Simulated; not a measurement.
Reaction (substitution at a C–Cl bond): `ClC[TeH]` + `BN` → `BNC[TeH]` + HCl

Isolated molecules relaxed with PBE0-D4/def2-TZVP; ΔE leaves out vibrations. CCSD(T)/CBS adds triple-zeta CCSD(T) − MP2 to the extrapolated MP2 energy (def2 sets, frozen cores). This one scheme is used for every species. DFT in def2-TZVPP. B3LYP here is the variant with VWN-RPA as its local correlation; programs differ in this. Elements past krypton have def2 core potentials. For Te outer-core shells are correlated without core-valence functions, which leaves a few kJ/mol of doubt a bond. One conformer a species, not always the lowest.

```
             level  ΔE (kJ/mol)  difference from CCSD(T)/CBS
            PBE-D4        -11.3                         -1.7
         r2SCAN-D4        -10.8                         -1.2
           PBE0-D4        -11.3                         -1.7
          B3LYP-D4        -10.6                         -1.0
           ωB97X-V         -7.4                          2.2
           ωB97M-V         -7.2                          2.4
            B2PLYP         -8.2                          1.4
               PBE         -8.5                          1.1
            r2SCAN         -9.7                         -0.1
              PBE0         -8.7                          0.9
             B3LYP         -6.5                          3.1
     HF/def2-TZVPP         -4.0                          5.6
    MP2/def2-TZVPP        -12.5                         -2.9
SCS-MP2/def2-TZVPP        -10.1                         -0.5
   CCSD/def2-TZVPP        -13.3                         -3.7
CCSD(T)/def2-TZVPP        -14.3                         -4.7
     HF/def2-QZVPP         -4.0                          5.6
    MP2/def2-QZVPP         -9.8                         -0.2
SCS-MP2/def2-QZVPP         -7.7                          1.9
      HF/CBS(def2)         -4.0                          5.6
     MP2/CBS(def2)         -7.8                          1.8
    CCSD/CBS(def2)         -8.6                          1.0
       CCSD(T)/CBS         -9.6                            0
```

Largest T1 diagnostic among the species: 0.012.

In def2-TZVPP, CCSD(T) changes the Hartree–Fock value by −10.3 kJ/mol (the triples alone add −1.0 kJ/mol) and MP2 changes it by −8.5 kJ/mol. The D4 term adds −4.1 kJ/mol with B3LYP and −2.6 kJ/mol with PBE0; it sums over pairs of atoms, weighted by their polarisabilities, and B3LYP, whose exchange is more repulsive, gets the larger term.

CCSD(T)/CBS has its own doubt, a few kJ/mol and more with outer-core shells, so smaller differences from it don't rank the levels.

Wall times of runs on species here (2 to 10 atoms): PBE-D4/def2-TZVPP single point (4 runs), 0.25 to 2.3 s each on 2 to 4 threads; B97M-V/def2-TZVPP single point (3 runs), 0.7 to 9 s each on 2 threads; r2SCAN-D4/def2-TZVPP single point (4 runs), 0.6 to 4.6 s each on 2 to 4 threads; PBE0-D4/def2-TZVP vibrational analysis (3 runs), 1.5 to 71 s each on 2 threads; PBE0-D4/def2-TZVP relaxation (4 runs), 0.65 to 33 s each on 2 to 4 threads; CCSD(T)/def2-TZVPP single point (4 runs), 0.25 s to 2.5 min each on 2 to 4 threads. The processor was Arm Neoverse V1 (where recorded). Some hosts were shared, so the times are rough. The program was a development build.
